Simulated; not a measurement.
The gradient vanishes at this geometry of GaCl3 (point group D3h).

```xyz
4

Ga    -0.0001     0.0000     0.0000
Cl     2.1127     0.0000     0.0000
Cl    -1.0563     1.8298     0.0000
Cl    -1.0563    -1.8298     0.0000
```
Charge 0, spin multiplicity 1.

Question: A frequency calculation with PBE0/def2-TZVP, restricted as run follows. What does it show?

Answer: Minimum. Vibrational wavenumbers (cm⁻¹): 123, 124, 140, 380, 470, 470.
